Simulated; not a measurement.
No I, 102 electrons, occupied as [Rn] 5f14 7s2. All-electron calculation, Dirac Kohn-Sham, SOGGA, spin-unpolarised, spherical densities, finite nucleus; Fermi nuclear charge, rms radius 5.9 fm (estimated from 0.836 A^(1/3) + 0.57 fm). Program: a radial shooting solver on a logarithmic mesh with Libxc functionals.

Unscreened Slater integrals over Kohn-Sham orbitals (eV). Large and small components are both included.

\begin{tabular}{lr}
integral & value \\ \hline
F0(7s1/2,7s1/2) & 6.5443 \\
F0(7s1/2,5f7/2) & 8.4085 \\
G3(7s1/2,5f7/2) & 0.40273 \\
F0(7s1/2,5f5/2) & 8.4337 \\
G3(7s1/2,5f5/2) & 0.36023 \\
F0(7s1/2,6p3/2) & 8.1383 \\
G1(7s1/2,6p3/2) & 1.0054 \\
F0(5f7/2,5f7/2) & 23.096 \\
F2(5f7/2,5f7/2) & 11.228 \\
F4(5f7/2,5f7/2) & 7.2799 \\
F6(5f7/2,5f7/2) & 5.3309 \\
F0(5f7/2,5f5/2) & 23.568 \\
F2(5f7/2,5f5/2) & 11.487 \\
F4(5f7/2,5f5/2) & 7.4586 \\
G2(5f7/2,5f5/2) & 11.465 \\
G4(5f7/2,5f5/2) & 7.4471 \\
G6(5f7/2,5f5/2) & 5.4578 \\
F0(5f7/2,6p3/2) & 17.136 \\
F2(5f7/2,6p3/2) & 7.0534 \\
G2(5f7/2,6p3/2) & 4.3707 \\
G4(5f7/2,6p3/2) & 3.2141 \\
F0(5f5/2,5f5/2) & 24.064 \\
F2(5f5/2,5f5/2) & 11.774 \\
F4(5f5/2,5f5/2) & 7.6588 \\
F0(5f5/2,6p3/2) & 17.323 \\
F2(5f5/2,6p3/2) & 6.9716 \\
G2(5f5/2,6p3/2) & 4.1223 \\
G4(5f5/2,6p3/2) & 3.0630 \\
F0(6p3/2,6p3/2) & 14.841 \\
F2(6p3/2,6p3/2) & 8.0353 \\
\end{tabular}

Run time: the calculation behind this took 0.23 s (wall time) on one thread (processor not recorded).
